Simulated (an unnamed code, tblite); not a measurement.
Forces on Ga(NMe3)F3 (C3H9F3GaN) at its PBE-D4/def2-SVP geometry. Charge 0, multiplicity 1.

The xTB rows come from tblite.

GFN1-xTB (tblite), largest force 1.00 eV/Å:

```xyz
17
positions Å, forces eV/Å
Ga   -1.184   -1.217   -0.817   -0.229   -0.237   -0.159
N     0.116    0.119    0.080   -0.370   -0.381   -0.257
C     0.158    1.329   -0.774    0.163    0.232    0.061
C    -0.425    0.419    1.426    0.129    0.182    0.185
C     1.439   -0.542    0.157    0.234    0.126    0.116
H     0.842    2.093   -0.344   -0.344   -0.380   -0.217
H    -0.865    1.742   -0.856    0.492   -0.159    0.100
H     0.503    1.039   -1.784   -0.096    0.142    0.498
H    -1.439    0.846    1.315    0.506   -0.138    0.043
H    -0.503   -0.527    1.996    0.105    0.453   -0.248
H     0.232    1.135    1.966   -0.330   -0.359   -0.268
H     1.337   -1.473    0.746    0.056    0.475   -0.219
H     1.763   -0.808   -0.867   -0.125    0.191    0.475
H     2.189    0.127    0.631   -0.374   -0.337   -0.239
F    -0.378   -1.451   -2.386   -0.515    0.077    0.856
F    -2.683   -0.259   -0.823    0.800   -0.603   -0.035
F    -1.104   -2.571    0.333   -0.101    0.716   -0.694
```

GFN2-xTB (tblite), largest force 0.56 eV/Å:

```
Ga -0.207 -0.214 -0.143
N 0.116 0.118 0.079
C 0.135 -0.122 0.288
C 0.263 0.082 -0.201
C -0.151 0.294 0.084
H -0.344 -0.380 -0.217
H 0.483 -0.173 0.041
H -0.149 0.151 0.469
H 0.475 -0.186 0.066
H 0.044 0.449 -0.248
H -0.331 -0.359 -0.267
H 0.064 0.436 -0.265
H -0.131 0.130 0.480
H -0.373 -0.337 -0.238
F -0.160 0.042 0.301
F 0.287 -0.189 -0.001
F -0.019 0.259 -0.226
```

PBE-D4/def2-TZVP (unnamed code), largest force 0.29 eV/Å:

```
Ga 0.079 0.080 0.054
N -0.105 -0.107 -0.072
C 0.006 0.210 -0.152
C -0.098 0.051 0.235
C 0.230 -0.119 0.013
H -0.173 -0.205 -0.098
H 0.281 -0.072 0.045
H -0.054 0.098 0.271
H 0.280 -0.074 0.044
H 0.052 0.262 -0.122
H -0.159 -0.183 -0.150
H 0.051 0.261 -0.123
H -0.052 0.099 0.271
H -0.203 -0.161 -0.120
F 0.017 -0.048 -0.121
F -0.126 0.026 -0.023
F -0.028 -0.118 0.049
```

Wall-clock times with 17 atoms in the input: PBE-D4/def2-TZVP single point in the unnamed code, 21 s on 4 threads. They ran on AMD EPYC. The times give a sense of scale. The hosts were shared with other jobs. The unnamed code was a development build.
